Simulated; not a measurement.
Harmonic frequencies (cm⁻¹) at PBE0-D4/def2-TZVP from the program: 98, 255, 357, 400, 421, 555, 575, 683, 804, 914, 1040, 1856, 2115, 2599, 3465.

Problem. Which molecule is it?
A. `C1C[AsH]1`
B. `C#C[BH][ZnH]`
C. `[SiH3]OP`
D. `[OH][GeH2][TeH]`

Solution. B.

Wall-clock times of runs on species here: PBE0-D4/def2-TZVP vibrational analysis (4 runs), 58 s to 1.9 min each. They ran on 2 threads of various AMD EPYC and Arm Neoverse processors. Shared hosts; development build.
